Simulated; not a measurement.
All-electron atom: H in 1s1. Method: Dirac Kohn-Sham, LDA (Slater exchange, Perdew-Zunger correlation), spin-unpolarised, spherical densities, finite nucleus; Gaussian nuclear charge, rms radius 0.8783 fm; computed with a radial shooting solver on a logarithmic mesh with Libxc functionals.

Normalised radial functions P(r) = r R(r) (large component), r in bohr:

```
   r/bohr * 1s1/2 (the largest magnitude, 0.694, reaches the edge; | marks zero)
    0.101 |            *
   0.1273 |               *
   0.1606 |                   *
   0.2041 |                       *
   0.2574 |                            *
   0.3247 |                                 *
   0.4094 |                                       *
   0.5163 |                                            *
   0.6512 |                                                 *
   0.8212 |                                                     *
    1.036 |                                                      *
    1.306 |                                                     *
    1.647 |                                                 *
    2.094 |                                         *
    2.641 |                                *
     3.33 |                      *
      4.2 |             *
    5.296 |      *
    6.679 |  *
```

1s1/2: eigenvalue -6.358 eV, 0 radial nodes, <r> = 1.67 bohr, 90 % of the charge inside 3.02 bohr.

Cost: the calculation behind this took 0.03 s of wall time on one thread (processor not recorded).
